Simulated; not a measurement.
The numbers below are computed, except where a source is named.
Md+, 100 electrons, occupied as [Rn] 5f13 7p1 (not the ground configuration).

Level of theory: scalar-relativistic Kohn-Sham, LDA (Slater exchange, Perdew-Wang correlation), spin-polarised, spherical densities, finite nucleus; open shells are filled with parallel spins first (spin-orbit coupling, left out, can overturn this in heavy ions); Fermi nuclear charge, rms radius 5.89 fm (estimated from 0.836 A^(1/3) + 0.57 fm) (a radial shooting solver on a logarithmic mesh with Libxc functionals).

Energy parts (eV):
| part | energy |
|---|---|
| total | -968480.36 |
| kinetic | 1189462.17 |
| electron-nucleus | -2498282.81 |
| Hartree | 355140.13 |
| exchange-correlation | -14799.85 |

Orbitals (lengths in bohr, moments of r in powers of bohr; <r^-3> diverges for s and p1/2):
| orbital | occ. | eigenvalue (eV) | <1/r> | <r^-3> | <r> | <r^2> |
|---|---|---|---|---|---|---|
| 1s up | 1 | -146113.6 | 146.6 | - | 0.01181 | 0.0001990 |
| 1s down | 1 | -146113.6 | 146.6 | - | 0.01181 | 0.0001990 |
| 2s up | 1 | -28359.02 | 34.63 | - | 0.04953 | 0.002934 |
| 2s down | 1 | -28359.01 | 34.63 | - | 0.04953 | 0.002934 |
| 2p up | 3 | -22701.19 | 27.26 | 71400 | 0.04752 | 0.002775 |
| 2p down | 3 | -22701.18 | 27.26 | 71400 | 0.04752 | 0.002775 |
| 3s up | 1 | -7371.613 | 12.63 | - | 0.1282 | 0.01885 |
| 3s down | 1 | -7371.468 | 12.63 | - | 0.1282 | 0.01885 |
| 3p up | 3 | -5833.763 | 10.60 | 17970 | 0.1346 | 0.02107 |
| 3p down | 3 | -5833.610 | 10.60 | 17970 | 0.1346 | 0.02107 |
| 3d up | 5 | -4685.213 | 9.712 | 1816 | 0.1231 | 0.01770 |
| 3d down | 5 | -4685.087 | 9.712 | 1817 | 0.1231 | 0.01770 |
| 4s up | 1 | -1979.438 | 5.541 | - | 0.2750 | 0.08532 |
| 4s down | 1 | -1979.329 | 5.541 | - | 0.2750 | 0.08532 |
| 4p up | 3 | -1479.013 | 4.737 | 4964 | 0.3005 | 0.1025 |
| 4p down | 3 | -1478.911 | 4.737 | 4964 | 0.3005 | 0.1025 |
| 4d up | 5 | -1041.690 | 4.271 | 465.4 | 0.3104 | 0.1107 |
| 4d down | 5 | -1041.578 | 4.271 | 465.4 | 0.3104 | 0.1107 |
| 4f up | 7 | -601.9106 | 3.932 | 107.7 | 0.2996 | 0.1041 |
| 4f down | 7 | -601.7578 | 3.933 | 107.7 | 0.2996 | 0.1041 |
| 5s up | 1 | -462.8526 | 2.577 | - | 0.5557 | 0.3453 |
| 5s down | 1 | -462.4177 | 2.577 | - | 0.5556 | 0.3451 |
| 5p up | 3 | -301.2486 | 2.180 | 1301 | 0.6319 | 0.4483 |
| 5p down | 3 | -300.7202 | 2.181 | 1302 | 0.6317 | 0.4480 |
| 5d up | 5 | -150.6412 | 1.831 | 102.4 | 0.7294 | 0.6045 |
| 5d down | 5 | -150.0506 | 1.831 | 102.5 | 0.7293 | 0.6043 |
| 6s up | 1 | -71.1308 | 1.083 | - | 1.228 | 1.686 |
| 6s down | 1 | -70.6216 | 1.082 | - | 1.229 | 1.690 |
| 6p up | 3 | -34.5359 | 0.8197 | 187.7 | 1.577 | 2.809 |
| 6p down | 3 | -34.1543 | 0.8182 | 186.6 | 1.578 | 2.814 |
| 5f up | 7 | -14.6647 | 1.249 | 12.30 | 1.080 | 1.449 |
| 5f down | 6 | -14.1017 | 1.247 | 12.26 | 1.083 | 1.457 |
| 7p up | 1 | -6.4692 | 0.2619 | 16.13 | 4.690 | 24.59 |
| 7p down | 0 | -5.7706 | 0.2578 | 15.73 | 4.792 | 25.85 |

The highest occupied level is 7p up at -6.469 eV. The electron density at the nucleus is 1.489e+07 e/bohr^3 (large components only). Spin moment in Bohr magnetons: 2. The spin density at the nucleus is -4.49 e/bohr^3 (1s -0.21, 2s -1.04, 3s -4.52, 4s 3.22, 5s -14.89, 6s 12.95).

Run time: the calculation behind this needed 0.44 s of wall time on one thread of Arm Neoverse N1. The host was shared with other jobs.
